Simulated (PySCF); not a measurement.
**Atomic charges against the basis set**

Compound: CH₆AsNSi₂.
Numbering: `[N:1]#[C:2][SiH2:3][AsH:4][SiH3:5]` (hydrogens: H6, H7 on Si3; H8 on As4; H9, H10, H11 on Si5)

PBE0 throughout (PySCF), one geometry, spherical d and f functions. One conformer (not necessarily the lowest) at the PBE0-D3(BJ)/def2-SVP geometry, without solvent, vibrations or thermal averaging. The calculation is non-relativistic, for arsenic too. Atoms taken as equivalent share a column and are averaged. The first 7 of 8 kinds of atom are listed.

Mulliken charges (e):

| basis | functions | N1 | C2 | Si3 | As4 | Si5 | H6/H7 | H8 |
| --- | --- | --- | --- | --- | --- | --- | --- | --- |
| STO-3G | 52 | -0.202 | -0.134 | +0.503 | -0.015 | +0.395 | -0.089 | -0.061 |
| pcSseg-0 | 81 | -0.370 | -0.228 | +0.585 | -0.268 | +0.158 | +0.025 | +0.073 |
| 6-31G | 83 | -0.274 | -0.120 | +0.469 | +0.006 | +0.291 | -0.057 | -0.054 |
| 6-31G* | 108 | -0.262 | +0.003 | +0.351 | -0.220 | +0.236 | -0.028 | +0.053 |
| cc-pVDZ | 121 | -0.107 | -0.150 | +0.234 | -0.088 | +0.112 | +0.001 | +0.021 |
| def2-SVP | 126 | -0.052 | -0.253 | +0.345 | -0.185 | +0.235 | -0.009 | +0.020 |
| aug-cc-pVDZ | 190 | -0.333 | +0.015 | -0.262 | -0.549 | -0.817 | +0.323 | +0.362 |
| def2-TZVP | 220 | -0.033 | -0.201 | +0.167 | -0.123 | +0.053 | +0.019 | +0.079 |
| cc-pVTZ | 255 | -0.060 | -0.183 | +0.199 | -0.055 | +0.078 | +0.007 | +0.005 |
| pcSseg-2 | 305 | -0.131 | -0.173 | +0.573 | -0.379 | +0.519 | -0.081 | +0.044 |

IAO charges (e):

| basis | functions | N1 | C2 | Si3 | As4 | Si5 | H6/H7 | H8 |
| --- | --- | --- | --- | --- | --- | --- | --- | --- |
| STO-3G | 52 | -0.153 | -0.191 | +0.505 | +0.026 | +0.406 | -0.091 | -0.074 |
| pcSseg-0 | 81 | -0.177 | -0.137 | +0.391 | -0.086 | +0.195 | -0.039 | +0.008 |
| 6-31G | 83 | -0.179 | -0.134 | +0.388 | -0.039 | +0.220 | -0.045 | -0.015 |
| 6-31G* | 108 | -0.182 | -0.158 | +0.523 | -0.112 | +0.366 | -0.082 | -0.009 |
| cc-pVDZ | 121 | -0.177 | -0.161 | +0.513 | -0.103 | +0.357 | -0.080 | -0.011 |
| def2-SVP | 126 | -0.175 | -0.162 | +0.525 | -0.108 | +0.372 | -0.085 | -0.011 |
| aug-cc-pVDZ | 190 | -0.195 | -0.149 | +0.515 | -0.106 | +0.359 | -0.079 | -0.008 |
| def2-TZVP | 220 | -0.192 | -0.160 | +0.550 | -0.115 | +0.393 | -0.089 | -0.011 |
| cc-pVTZ | 255 | -0.189 | -0.159 | +0.537 | -0.111 | +0.379 | -0.086 | -0.010 |
| pcSseg-2 | 305 | -0.193 | -0.158 | +0.547 | -0.116 | +0.391 | -0.088 | -0.010 |

Hirshfeld charges (e):

```json
{"basis": "STO-3G", "functions": "52", "N1": "-0.179", "C2": "-0.079", "Si3": "+0.376", "As4": "-0.039", "Si5": "+0.300", "H6/H7": "-0.063", "H8": "-0.031"}
{"basis": "pcSseg-0", "functions": "81", "N1": "-0.178", "C2": "-0.056", "Si3": "+0.295", "As4": "+0.031", "Si5": "+0.228", "H6/H7": "-0.053", "H8": "-0.030"}
{"basis": "6-31G", "functions": "83", "N1": "-0.178", "C2": "-0.046", "Si3": "+0.284", "As4": "+0.015", "Si5": "+0.216", "H6/H7": "-0.049", "H8": "-0.022"}
{"basis": "6-31G*", "functions": "108", "N1": "-0.185", "C2": "-0.032", "Si3": "+0.292", "As4": "-0.014", "Si5": "+0.232", "H6/H7": "-0.052", "H8": "-0.008"}
{"basis": "cc-pVDZ", "functions": "121", "N1": "-0.179", "C2": "-0.043", "Si3": "+0.297", "As4": "+0.017", "Si5": "+0.240", "H6/H7": "-0.058", "H8": "-0.020"}
{"basis": "def2-SVP", "functions": "126", "N1": "-0.184", "C2": "-0.038", "Si3": "+0.302", "As4": "+0.015", "Si5": "+0.247", "H6/H7": "-0.059", "H8": "-0.021"}
{"basis": "aug-cc-pVDZ", "functions": "190", "N1": "-0.195", "C2": "-0.043", "Si3": "+0.301", "As4": "+0.018", "Si5": "+0.240", "H6/H7": "-0.055", "H8": "-0.020"}
{"basis": "def2-TZVP", "functions": "220", "N1": "-0.194", "C2": "-0.039", "Si3": "+0.298", "As4": "+0.019", "Si5": "+0.240", "H6/H7": "-0.056", "H8": "-0.017"}
{"basis": "cc-pVTZ", "functions": "255", "N1": "-0.191", "C2": "-0.037", "Si3": "+0.297", "As4": "+0.015", "Si5": "+0.239", "H6/H7": "-0.055", "H8": "-0.020"}
{"basis": "pcSseg-2", "functions": "305", "N1": "-0.193", "C2": "-0.039", "Si3": "+0.302", "As4": "+0.015", "Si5": "+0.244", "H6/H7": "-0.056", "H8": "-0.019"}
```

ESP-fitted charges (e):

| basis | functions | N1 | C2 | Si3 | As4 | Si5 | H6/H7 | H8 |
| --- | --- | --- | --- | --- | --- | --- | --- | --- |
| STO-3G | 52 | -0.365 | +0.177 | +0.373 | -0.306 | +0.338 | -0.063 | +0.108 |
| pcSseg-0 | 81 | -0.396 | +0.206 | +0.355 | -0.323 | +0.296 | -0.055 | +0.128 |
| 6-31G | 83 | -0.399 | +0.236 | +0.294 | -0.252 | +0.281 | -0.050 | +0.102 |
| 6-31G* | 108 | -0.366 | +0.195 | +0.274 | -0.201 | +0.247 | -0.045 | +0.087 |
| cc-pVDZ | 121 | -0.351 | +0.181 | +0.232 | -0.158 | +0.191 | -0.033 | +0.074 |
| def2-SVP | 126 | -0.363 | +0.197 | +0.245 | -0.176 | +0.224 | -0.038 | +0.079 |
| aug-cc-pVDZ | 190 | -0.399 | +0.236 | +0.207 | -0.142 | +0.196 | -0.029 | +0.069 |
| def2-TZVP | 220 | -0.390 | +0.225 | +0.220 | -0.143 | +0.205 | -0.034 | +0.069 |
| cc-pVTZ | 255 | -0.382 | +0.214 | +0.227 | -0.146 | +0.208 | -0.035 | +0.069 |
| pcSseg-2 | 305 | -0.395 | +0.226 | +0.233 | -0.153 | +0.228 | -0.037 | +0.070 |

Some averages cover members that differ in this geometry, most widely: H6/H7, Mulliken in aug-cc-pVDZ +0.276 to +0.371 e.

**Question.** Which scheme is steadiest as the basis changes?

**Answer.** Largest range over the bases for any column: Hirshfeld 0.09 e, ESP-fitted 0.18 e, IAO 0.21 e, Mulliken 1.34 e. Hirshfeld charges move least and Mulliken charges most, counted in e. Without the minimal STO-3G basis the ranges are Hirshfeld 0.04, ESP-fitted 0.18, IAO 0.20, Mulliken 1.34 e.

**Question.** How much do the charges still move between the two largest bases, cc-pVTZ and pcSseg-2?

**Answer.** At most, over all atoms: Mulliken 0.442 e, IAO 0.013 e, Hirshfeld 0.005 e, ESP-fitted 0.019 e.

**Question.** What do the same runs give for the total energy, the frontier levels and the dipole moment?

**Answer.** 
```json
{"basis": "STO-3G", "energy (Eh)": "-2877.6105", "HOMO (eV)": "-4.97", "LUMO (eV)": "3.58", "μ (D)": "3.69"}
{"basis": "pcSseg-0", "energy (Eh)": "-2907.2237", "HOMO (eV)": "-8.00", "LUMO (eV)": "-0.99", "μ (D)": "3.88"}
{"basis": "6-31G", "energy (Eh)": "-2910.1918", "HOMO (eV)": "-7.76", "LUMO (eV)": "-0.83", "μ (D)": "3.64"}
{"basis": "6-31G*", "energy (Eh)": "-2910.3661", "HOMO (eV)": "-7.80", "LUMO (eV)": "-0.82", "μ (D)": "3.52"}
{"basis": "cc-pVDZ", "energy (Eh)": "-2910.6680", "HOMO (eV)": "-7.81", "LUMO (eV)": "-0.76", "μ (D)": "3.43"}
{"basis": "def2-SVP", "energy (Eh)": "-2910.1649", "HOMO (eV)": "-7.87", "LUMO (eV)": "-0.80", "μ (D)": "3.47"}
{"basis": "aug-cc-pVDZ", "energy (Eh)": "-2910.6779", "HOMO (eV)": "-7.88", "LUMO (eV)": "-1.07", "μ (D)": "3.68"}
{"basis": "def2-TZVP", "energy (Eh)": "-2910.7518", "HOMO (eV)": "-7.88", "LUMO (eV)": "-0.99", "μ (D)": "3.63"}
{"basis": "cc-pVTZ", "energy (Eh)": "-2910.7938", "HOMO (eV)": "-7.88", "LUMO (eV)": "-0.97", "μ (D)": "3.57"}
{"basis": "pcSseg-2", "energy (Eh)": "-2910.8056", "HOMO (eV)": "-7.91", "LUMO (eV)": "-1.04", "μ (D)": "3.66"}
```

The dipole is fixed by the density alone, so its range of 0.45 D shows that the density itself changes with the basis, not only its division among atoms.

Cost: 10 timed runs behind this (inputs of 11 atoms) took 5.3 to 50 s of wall time each (median 12 s), on one thread of Arm Neoverse V1 or Arm Neoverse V2. For example: PBE0/STO-3G NMR shielding, 5.3 s; PBE0/6-31G NMR shielding, 10 s; PBE0/def2-SVP NMR shielding, 12 s; PBE0/cc-pVDZ NMR shielding, 13 s; PBE0/def2-TZVP NMR shielding, 28 s; PBE0/pcSseg-2 NMR shielding, 50 s. This isn't a like-for-like benchmark. The hosts were shared, so the times are rough.
